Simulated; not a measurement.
Cost and result for the atomization energy of C₃H₇NSi, SMILES `NC#CC[SiH3]` (12 atoms, 11 bonds).

```json
{"atom": "N1", "x (Å)": "-2.866", "y (Å)": "-0.352", "z (Å)": "-0.644"}
{"atom": "C2", "x (Å)": "-1.599", "y (Å)": "0.076", "z (Å)": "-0.485"}
{"atom": "C3", "x (Å)": "-0.455", "y (Å)": "0.444", "z (Å)": "-0.404"}
{"atom": "C4", "x (Å)": "0.935", "y (Å)": "0.824", "z (Å)": "-0.271"}
{"atom": "Si5", "x (Å)": "1.870", "y (Å)": "-0.503", "z (Å)": "0.694"}
{"atom": "H6", "x (Å)": "-3.183", "y (Å)": "-1.015", "z (Å)": "0.047"}
{"atom": "H7", "x (Å)": "-3.545", "y (Å)": "0.376", "z (Å)": "-0.807"}
{"atom": "H8", "x (Å)": "1.049", "y (Å)": "1.775", "z (Å)": "0.261"}
{"atom": "H9", "x (Å)": "1.419", "y (Å)": "0.939", "z (Å)": "-1.247"}
{"atom": "H10", "x (Å)": "1.796", "y (Å)": "-1.801", "z (Å)": "-0.024"}
{"atom": "H11", "x (Å)": "3.299", "y (Å)": "-0.108", "z (Å)": "0.834"}
{"atom": "H12", "x (Å)": "1.278", "y (Å)": "-0.656", "z (Å)": "2.048"}
```

Total charge 0; spin multiplicity 1. The structure was optimised at the PBE0-D4/def2-TZVP level. It is one conformer, not always the lowest. Program: an electronic-structure code. All runs use 4 threads of an AMD EPYC 7B13 on a shared host. Times are those of one run each, without the atoms' runs, and a repeat can differ threefold. Electronic energies, without spin–orbit coupling; frozen cores. CCSD(T)/CBS adds CCSD(T) − MP2 in def2-TZVPP to the MP2 limit, and its time is that of the two runs behind it. T1 = 0.012.

CCSD(T)/CBS is a level of theory with its own doubt, some kJ/mol a heavy atom from the limit and from the frozen cores, so smaller differences don't rank the functionals.

| level | functions | wall time |
| --- | --- | --- |
| LDA (SPW92)/def2-TZVPP | 264 | 1.1 s |
| BLYP-D4/def2-TZVPP | 264 | 1.8 s |
| PBE-D4/def2-TZVPP (with forces) | 264 | 2 s |
| BHLYP-D4/def2-TZVPP | 264 | 2.4 s |
| PBE0-D4/def2-TZVPP | 264 | 2.5 s |
| CAM-B3LYP-D4/def2-TZVPP | 264 | 2.8 s |
| r2SCAN-D4/def2-TZVPP (with forces) | 264 | 3.6 s |
| CCSD(T)/def2-SVP | 109 | 3.9 s |
| B97M-V/def2-TZVPP | 264 | 6.5 s |
| ωB97M-V/def2-TZVPP (with forces) | 264 | 8 s |
| MP2/def2-QZVPP | 508 | 18 s |
| CCSD(T)/def2-TZVPP | 264 | 100 s |
| CCSD(T)/CBS(def2) | – | 120 s |

(1) What atomization energy does each give, and how far from CCSD(T)/CBS? (An estimate is asked.)

Results:

(1) Computed: 
```tsv
level	atomization (kJ/mol)	difference from CCSD(T)/CBS	per bond
LDA (SPW92)/def2-TZVPP	5190.9	671.1	61.0
BLYP-D4/def2-TZVPP	4542.4	22.6	2.0
PBE-D4/def2-TZVPP (with forces)	4637.8	118.0	10.7
BHLYP-D4/def2-TZVPP	4409.8	-110.0	-10.0
PBE0-D4/def2-TZVPP	4552.9	33.1	3.0
CAM-B3LYP-D4/def2-TZVPP	4556.8	37.0	3.4
r2SCAN-D4/def2-TZVPP (with forces)	4530.2	10.4	0.9
CCSD(T)/def2-SVP	4279.4	-240.4	-21.9
B97M-V/def2-TZVPP	4535.5	15.7	1.4
ωB97M-V/def2-TZVPP (with forces)	4545.1	25.3	2.3
MP2/def2-QZVPP	4540.0	20.2	1.8
CCSD(T)/def2-TZVPP	4396.6	-123.2	-11.2
CCSD(T)/CBS(def2)	4519.8	0.0	0.0
```

Leaving LDA and LC-ωPBE aside and taking each functional with its dispersion term where it has one, the values spread over 228.0 kJ/mol, from BHLYP-D4 to PBE-D4. LDA lies +574.9 kJ/mol from PBE without D4, its usual overbinding. From PBE to PBE0 (25 % exact exchange), in def2-TZVPP and without D4, the atomization energy moves by −81.5 kJ/mol: exact exchange takes away binding that semilocal exchange gives to molecules. At CCSD(T), def2-SVP lies −240.5 kJ/mol from the extrapolated value and def2-TZVPP −123.2 kJ/mol: correlation converges slowly with the basis, and small sets miss more of it in the bonded molecule than in its fragments.
